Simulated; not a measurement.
Tl3+, 78 electrons, occupied as [Kr] 4d10 4f14 5p6 5d10 5f2 (not the ground configuration).

All-electron calculation, scalar-relativistic Kohn-Sham, SCAN, spin-unpolarised, spherical densities, finite nucleus; meta-GGA in the generalised Kohn-Sham scheme; Fermi nuclear charge, rms radius 5.4759 fm. Program: a radial shooting solver on a logarithmic mesh with Libxc functionals.

Energy parts (eV):
part                       energy
total                  -550481.97
kinetic                 619634.43
electron-nucleus      -1368537.24
Hartree                 208690.36
exchange-correlation    -10269.52

Orbitals (lengths in bohr, moments of r in powers of bohr; <r^-3> diverges for s and p1/2):
| orbital | occ. | eigenvalue (eV) | <r^4> | <1/r> | <r^-3> |
|---|---|---|---|---|---|
| 1s | 2 | -85741.16 | 3.761e-07 | 99.39 | - |
| 2s | 2 | -15341.47 | 0.00005447 | 23.36 | - |
| 2p | 6 | -13202.08 | 0.00004491 | 20.60 | 28160 |
| 3s | 2 | -3716.887 | 0.001955 | 8.663 | - |
| 3p | 6 | -3097.654 | 0.002175 | 7.855 | 6507 |
| 3d | 10 | -2453.915 | 0.001677 | 7.370 | 794.2 |
| 4s | 2 | -878.6789 | 0.04294 | 3.717 | - |
| 4p | 6 | -674.7293 | 0.05743 | 3.352 | 1586 |
| 4d | 10 | -434.4102 | 0.07782 | 3.012 | 171.4 |
| 4f | 14 | -169.3789 | 0.1306 | 2.615 | 34.40 |
| 5p | 6 | -125.9726 | 1.728 | 1.355 | 299.9 |
| 5d | 10 | -59.8643 | 4.965 | 1.050 | 22.87 |
| 5f | 2 | -13.7122 | 230.5 | 0.4044 | 0.5761 |

The highest occupied level is 5f at -13.712 eV. Summed over all electrons, <r^2> = 55.24 bohr^2, which gives a Langevin (diamagnetic) susceptibility term of -43.8 x 10^-6 cm^3/mol. The electron density at the nucleus is 2.715e+06 e/bohr^3 (large components only). The density falls to 0.001 e/bohr^3 at r = 4.59 bohr.

Cost: the calculation behind this needed 0.12 s (wall time) on one thread (processor not recorded).
